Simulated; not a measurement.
Calculated with an electronic-structure code (gas phase, PBE0-D4/def2-TZVP geometries, no zero-point term in ΔE). CCSD(T)/CBS is the MP2 limit (def2-TZVPP, def2-QZVPP) plus CCSD(T) − MP2 in def2-TZVPP, frozen cores. DFT in def2-TZVPP. For Ga, Se outer-core shells are correlated without core-valence functions, which leaves a few kJ/mol of doubt a bond. Scalar relativity is left out up to krypton. Each species was taken in one conformer, which may not be the lowest. Close contacts that the SMILES don't draw, and that count in the energies: Ga···S 2.70 Å in `N[SiH](S)[GaH2]`.

Reaction (formal exchange of groups at a Ga–Se bond): `[GaH2][SeH]` + `N[SiH2]S` → `N[SiH](S)[GaH2]` + H₂Se

| species | BHLYP energy (Eh) |
| --- | --- |
| `[GaH2][SeH]` | -4328.19312 |
| `N[SiH2]S` | -745.51368 |
| `N[SiH](S)[GaH2]` | -2670.92676 |
| H₂Se | -2402.73508 |

Problem. Work out ΔE.

Solution. ΔE = (-2670.92676) + (-2402.73508) − (-4328.19312) − (-745.51368) = 0.04496 Eh = +28.2 kcal/mol. CCSD(T)/CBS gives +24.0 kcal/mol.

Largest T1 diagnostic among the species: 0.013.

The D4 term adds −1.9 kcal/mol with B3LYP and −1.1 kcal/mol with PBE0; it sums over pairs of atoms, weighted by their polarisabilities, and B3LYP, whose exchange is more repulsive, gets the larger term. At CCSD(T), def2-SVP lies −0.9 kcal/mol from the extrapolated value and def2-TZVPP −0.0 kcal/mol.

B3LYP here is the variant with VWN-RPA as its local correlation; programs differ in this.

Wall-clock times of runs on species here (3 to 10 atoms): CCSD(T)/def2-SVP single point (4 runs), 0.51 to 11 s each on 2 threads; PBE0-D4/def2-TZVP vibrational analysis (4 runs), 4.5 s to 2.3 min each on 2 threads, plus one NVIDIA H100 GPU for one of the runs. They ran on AMD EPYC 7R13 or Arm Neoverse V1 (where recorded). Some hosts and some GPUs were shared, so the times are rough. The program was a development build.
